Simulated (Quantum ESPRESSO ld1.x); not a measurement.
ld1.x (Quantum ESPRESSO 7.5) input

```
 &input
    zed=68.0,
    iswitch=1,
    rel=1,
    dft='REVPBE',
    config='[Kr] 4d10 4f10 5s2 5p2',
    verbosity='high',
    prefix='ld1',
    max_out_wfc=37,
    file_charge='ld1.rho',
 /
```

Command: `OMP_NUM_THREADS=1 ld1.x < ld1.in > ld1.out`

Output (excerpt):

```
     Program LD1 v.7.5 starts

     --------------------------- All-electron run ----------------------------

     scalar relativistic calculation

     atomic number is 68.00
     dft =REVPBE   lsd =0 sic =0 latt =0  beta=0.20 tr2=1.0E-14
     Exchange-correlation= REVPBE
                           (   1   4   4   4   0   0   0)
     mesh =2105 r(mesh) = 100.73490 a.u. xmin = -8.00 dx = 0.00800
     1 Ry =  13.60569312 eV, c = 137.03599908

     n l     nl                  e(Ry)          e(Ha)          e(eV)
     1 0     1S 1( 2.00)   -4227.022110331   -2113.511055166 -57511.5656573
     2 0     2S 1( 2.00)    -718.178601625    -359.089300812  -9771.3176612
     2 1     2P 1( 6.00)    -636.231268621    -318.115634310  -8656.3673961
     3 0     3S 1( 2.00)    -168.410206325     -84.205103163  -2291.3375860
     3 1     3P 1( 6.00)    -143.487052297     -71.743526149  -1952.2408007
     4 0     4S 1( 2.00)     -40.884499536     -20.442249768   -556.2619542
     4 1     4P 1( 6.00)     -32.668439250     -16.334219625   -444.4767592
     3 2     3D 1(10.00)    -112.328840756     -56.164420378  -1528.3117362
     4 2     4D 1(10.00)     -21.656526035     -10.828263017   -294.6520473
     4 3     4F 1(10.00)      -9.488350311      -4.744175155   -129.0955826
     5 0     5S 1( 2.00)     -12.285923781      -6.142961891   -167.1585087
     5 1     5P 1( 2.00)     -10.016179936      -5.008089968   -136.2770705

     final scf error:  8.4E-15 reached in  36 iterations

     Etot =  -26136.439955 Ry,  -13068.219977 Ha, -355604.381355 eV

     Ekin =   28343.951780 Ry,   14171.975890 Ha,  385639.109813 eV
     Encl =  -63574.710400 Ry,  -31787.355200 Ha, -864978.000081 eV
     Eh   =    9641.148973 Ry,    4820.574487 Ha,  131174.514281 eV
     Exc  =    -546.830309 Ry,    -273.415154 Ha,   -7440.005368 eV
```

Run on one thread of a shared host, so times are rough (Intel(R) Xeon(R) Processor @ 2.60GHz): 0.54 s of CPU time, 2 s wall, 36 iterations on 2105 mesh points.
